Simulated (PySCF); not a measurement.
**Tl(III) with different ligands**

Computed with PySCF 2.14.0, PBE0, def2-SVP on the ligands, density fitting, scalar-relativistic core potentials, no spin-orbit coupling, vacuum. The metal has def2-SVP with ECP60. Each complex is relaxed within the symmetry of a template of the same shape. Distances are means of the shortest metal–ligand contacts, charges and spins Mulliken's; removal energies are rigid, with the ligand's formal charge and no counterpoise, so too large; for an anion taken off a cation in vacuum most of it is the attraction of opposite charges, and multiply charged cations can part far more cheaply with an electron moved from ligand to metal.

```tsv
complex	point group	M–first ligand (Å)	charge on M (e)	HOMO–LUMO gap (eV)	removal of one first-named ligand (eV)	strongest infrared band, degenerate modes summed (cm⁻¹)	unstable modes (below −25 cm⁻¹)
[Tl(CN)2]+	D∞h	2.026	0.79	7.01	17.32	2347	0
[Tl(OH)2]+	C2	1.975	1.14	5.83	20.35	3760	0
[Tl(SH)2]+	C2	2.383	0.62	4.64	17.17	2674	0
[TlI2]+	D∞h	2.623	0.58	3.72	15.19	245	0
[TlH2]+	D∞h	1.670	0.80	8.13	20.18	2072	0
[Tl(CH3)2]+	D3h	2.140	0.65	6.99	18.98	840	0
```

(1) What does the calculation give for [Tl(OCH3)2]+?

Members with unstable modes aren't minima as they stand: saddle points kept by symmetry or, where the modes are soft, flat surfaces and noise. Moved off a saddle point of the template and relaxed again: [Tl(OCH3)2]+. One start shape was tried for each, so a minimum needn't be the lowest isomer.

## Answers

(1) point group: Cs, nearly C2v, M–first ligand (Å): 2.010, charge on M (e): 1.10, HOMO–LUMO gap (eV): 4.32, removal of one first-named ligand (eV): 17.65, unstable modes (below −25 cm⁻¹): 1 (soft).
```xyz
11

Tl    0.0000   -0.2888   -0.0396
O     1.9890   -0.4320    0.2086
C     2.9316    0.0721   -0.7245
H     2.8554   -0.4029   -1.7146
H     2.9029    1.1691   -0.8114
H     3.9022   -0.2139   -0.2820
O    -1.9890   -0.4320    0.2086
C    -2.9316    0.0721   -0.7245
H    -2.8554   -0.4029   -1.7146
H    -3.9022   -0.2139   -0.2820
H    -2.9029    1.1691   -0.8114
```

Cost: 28 timed runs behind this (inputs of 3 to 11 atoms) needed 0.2 s to 2.4 min of wall time each (median 8.9 s), on 2 threads of various AMD EPYC, Arm Neoverse and Intel Xeon processors. The hosts were shared, so the times are rough.
